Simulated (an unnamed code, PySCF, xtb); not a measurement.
Reaction R1 + R2 → P1, each structure at its B3LYP-D3(BJ)/def2-TZVP stationary point, reached from a drawn start (curvature not checked).
R1: H2O (SMILES O), charge 0, multiplicity 1.
P1, B2H6O2 (SMILES BO.BO) (charge 0, multiplicity 1):
```xyz
10

B      0.35409     0.45579    -1.38235
H     -0.28936    -0.55388    -1.39602
H     -0.09460     1.49230    -0.99342
O      1.60975     0.36090    -1.86051
H      2.10417     1.18770    -1.84476
B     -0.52228    -0.51051     1.84879
H     -0.64013    -0.52611     3.03490
H      0.50106    -0.17986     1.31632
O     -1.59025    -0.87908     1.11483
H     -1.43235    -0.84724     0.16223
```
R2: B2H4O (SMILES BOB), charge 0, multiplicity 1.

P less R. No zero-point or thermal terms. One arrangement of each flexible species, with no search for the lowest. No counterpoise correction.

Frozen-core correlation throughout. CBS(a, b) extrapolates the correlation energy as X⁻³ and adds the Hartree–Fock energy of set b.

Programs: unnamed code (Gaussian basis) for Hartree–Fock, density functionals and correlated methods; PySCF for the D3/D4 terms; xtb for the GFN methods. All values are computed, each at the level named.

The comparison value is -9.40 kcal/mol (MP2/CBS(aug-cc-pVTZ, aug-cc-pVQZ) + ΔCCSD(T)/aug-cc-pVTZ). It is a level with limits of its own, not the exact answer.

**Question.** Order these levels by how close they come to the comparison value for the reaction energy, closest first: GFN1-xTB, GFN2-xTB, HF/aug-cc-pVDZ, r2SCAN/def2-TZVPPD, BLYP-D4/def2-TZVPPD. Give each level's value less the comparison value.

**Answer.** HF/aug-cc-pVDZ (0.56 kcal/mol), r2SCAN/def2-TZVPPD (0.79 kcal/mol), BLYP-D4/def2-TZVPPD (2.26 kcal/mol), GFN1-xTB (7.11 kcal/mol), GFN2-xTB (11.41 kcal/mol)

The unnamed code is a quantum-chemistry and plane-wave program.
